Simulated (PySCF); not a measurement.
Ranking problems on computed properties.

Species are written as SMILES; each is one conformer at its optimised geometry, gas phase (atoms past krypton carry core potentials, spin–orbit coupling is left out). Electronic properties by PySCF.

Dipoles, sizes and rotational constants follow the conformer. The torsions of the flexible species, by atom-mapped SMILES:
- `[SiH3:1][S:2][C@H:3]1[CH2:4][S:5][BH:6][S:7]1`: Si1–S2–C3–C4 -78°
- `[CH3:1][N:2]([CH3:3])[C:4](=[O:5])[SiH:6]([PH2:7])[PH2:8]`: C1–N2–C4–O5 -178°, N2–C4–Si6–P7 63°, H–P7–Si6–C4 68°, H–P7–Si6–C4 162°, H–P8–Si6–C4 162°, H–P8–Si6–C4 68°
- `[O:1]=[C:2]([F:3])[C:4]([F:5])([F:6])[F:7]`: O1–C2–C4–F5 -123°
- `[CH3:1][SiH2:2][SiH2:3][CH:4]1[CH2:5][CH2:6]1`: C1–Si2–Si3–C4 77°, Si2–Si3–C4–C5 42°
- `[SiH3:1]/[CH:2]=[CH:3]\[SiH2:4][O:5][SiH3:6]`: C2–C3–Si4–O5 180°

The conformers of `[H]/N=C1/CCC[C@@H](C#C)[C@@H]1F` and `C=C(C)[C@H]1C[CH2][AlH][CH2]1` aren't listed.

(1) Rank by lowest singlet excitation, lowest first (TDDFT PBE0/def2-SVPD at PBE0-D3(BJ)/def2-SVP geometries).
A. `C[N]=[Nb]([F])([F])[F]`
B. `[H]/N=C1/CCC[C@@H](C#C)[C@@H]1F`
C. `[C@H]1(S[SiH3])CSBS1`
D. `[BH+]F`
E. `C=C(C)[C@H]1C[CH2][AlH][CH2]1`

(2) Give the two extremes of that set as wavelengths.

(3) Rank by smallest rotational constant, lowest first (PBE0-D3(BJ)/def2-SVP).
A. `C(=O)(F)C(F)(F)F`
B. `C[N]=[Nb]([F])([F])[F]`
C. `O[SiH3]`
D. `CN(C)C(=O)[SiH](P)P`
E. `[BH+]F`

(4) Rank by electronic spatial extent ⟨r²⟩ about the centre of nuclear charge, highest first (wB97X-D/def2-SVPD at PBE0-D3(BJ)/def2-SVP geometries).
A. `[SiH3]/C=C\[SiH2]O[SiH3]`
B. `O[SiH3]`
C. `C[SiH2][SiH2]C1CC1`
D. `O=C(F)C(F)(F)F`

(5) Rank by vertical ionisation energy, lowest first (ΔSCF PBE0/def2-SVPD at PBE0-D3(BJ)/def2-SVP geometries).
A. `[BH+]F`
B. `[C@H]1(SBSC1)S[SiH3]`
C. `[H]/N=C1/CCC[C@@H](C#C)[C@@H]1F`
D. `C1[C@H](C(C)=C)[CH2][AlH][CH2]1`
E. `C[N]=[Nb]([F])([F])[F]`

(6) Rank by HOMO energy, lowest first (PBE0/def2-SVPD at PBE0-D3(BJ)/def2-SVP geometries).
A. `F[C@H]1[C@@H](CCC/C1=N/[H])C#C`
B. `[BH+]F`
C. `C=C(C)[C@H]1C[CH2][AlH][CH2]1`
D. `C[N]=[Nb]([F])([F])[F]`
E. `[SiH3]S[C@H]1CSBS1`

(7) Rank by static isotropic polarisability, lowest first (PBE0/def2-SVPD at PBE0-D3(BJ)/def2-SVP geometries).
A. `C=C(C)[C@H]1C[CH2][AlH][CH2]1`
B. `[H]/N=C1/CCC[C@@H](C#C)[C@@H]1F`
C. `C[N]=[Nb]([F])([F])[F]`
D. `[BH+]F`
E. `[SiH3]S[C@H]1CSBS1`

Answers

(1) E (4.59 eV), A (4.73 eV), C (4.97 eV), B (5.38 eV), D (11.00 eV).

(2) `C=C(C)[C@H]1C[CH2][AlH][CH2]1`: 270 nm; `[BH+]F`: 113 nm.

(3) D (0.584 GHz), B (1.689 GHz), A (2.073 GHz), C (13.326 GHz), E (36.002 GHz).

(4) A (1965 bohr²), C (1156 bohr²), D (578 bohr²), B (142 bohr²).

(5) D (8.55 eV), B (8.84 eV), C (9.44 eV), E (10.29 eV), A (26.05 eV).

(6) B (-22.14 eV), D (-8.26 eV), A (-7.65 eV), E (-7.17 eV), C (-6.85 eV).

(7) D (10.0 au), C (59.4 au), B (98.1 au), A (110.2 au), E (124.1 au).

Wall time of the runs: PBE0-D3(BJ)/def2-SVP geometry optimisation (5 runs, 3 to 19 atoms), 1.2 s to 3.8 min each; TDDFT wB97X-D/def2-SVPD (4 runs, 6 to 18 atoms), 4 s to 6.9 min each; TDDFT PBE0/def2-SVPD (5 runs, 3 to 21 atoms), 2 s to 15 min each. They ran on one thread of various Arm Neoverse and Intel Xeon processors (where recorded). The times give a sense of scale, and aren't a controlled comparison. Some hosts were shared with other jobs.
